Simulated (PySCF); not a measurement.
PBE against B3LYP for molecules with a metal or metalloid centre: dipole moment.

Values in D, from PySCF. Where two bases are given, the first is that of PBE. B3LYP is a level with its own limits.

```tsv
system	basis	PBE	B3LYP	PBE − B3LYP
Ti(OMe)4 singlet	def2-SVP	1.54	1.61	-0.07
Sn(Me)(Cl)3 singlet	def2-TZVP	3.47	3.55	-0.08
Al(F)2(GeH3) singlet	def2-TZVP	1.84	1.86	-0.02
C[Si](O)(O)OB(O)O singlet	def2-TZVP	1.81	1.88	-0.07
C[Si](C)(C)C[SiH](Cl)Cl singlet	def2-SVP	2.15	2.15	0.00
Ga(Me)(SH)2 singlet	def2-TZVP	0.36	0.38	-0.02
Si(OH)2(OSiH3)2 singlet	def2-TZVP	0.85	0.91	-0.06
C[SiH2][Si](F)(F)F singlet	def2-TZVP	2.90	3.01	-0.11
Si(CF3)(H)(Me)2 singlet	def2-TZVP	2.67	2.87	-0.20
Se(GeH3)(OSiH3) singlet	def2-TZVP	1.28	1.41	-0.13
Si(Me)2(OMe)(SeH) singlet	def2-TZVP	1.39	1.39	0.00
Sn(H)3(NHMe) singlet	def2-TZVP	0.73	0.75	-0.02
Bi(OMe)(TeH)2 singlet	def2-TZVP	1.24	1.36	-0.12
Al(Cl)2(SeH) singlet	def2-TZVP	1.14	1.12	0.02
B(F)2(SiMe3) singlet	def2-TZVP	1.70	1.77	-0.07
Si(CCH)3(F) singlet	def2-TZVP	2.12	2.21	-0.09
B(H)(Et)2 singlet	def2-TZVP	0.50	0.44	0.07
Si(Me)3(SMe) singlet	def2-SVP	1.72	1.71	0.01
Si(H)(OH)2(OMe) singlet	def2-TZVP	0.87	0.89	-0.02
Si(Cl)(F)2(nPr) singlet	def2-TZVP	2.59	2.65	-0.06
F[SiH2]CC[Si](F)(F)F singlet	def2-TZVP	1.98	2.13	-0.14
Al(Me)(OMe)(SeH) singlet	def2-TZVP	0.84	0.81	0.03
Si(CF3)(Cl)2(Me) singlet	def2-TZVP	2.33	2.48	-0.14
Mg(iPr)(OH) singlet	def2-TZVP	0.23	0.28	-0.05
```

Q: What do these rows say about the size and sign of the difference from B3LYP?

A: The mean difference from B3LYP is -0.06 D (median -0.06) and the mean absolute one 0.07 D (median 0.06); PBE lies above in 5 and below in 19 of 24 cases. It is closest for Si(Me)2(OMe)(SeH) singlet (0.00), C[Si](C)(C)C[SiH](Cl)Cl singlet (0.00), Si(Me)3(SMe) singlet (0.01) and furthest off for Si(CF3)(H)(Me)2 singlet (-0.20), F[SiH2]CC[Si](F)(F)F singlet (-0.14), Si(CF3)(Cl)2(Me) singlet (-0.14).
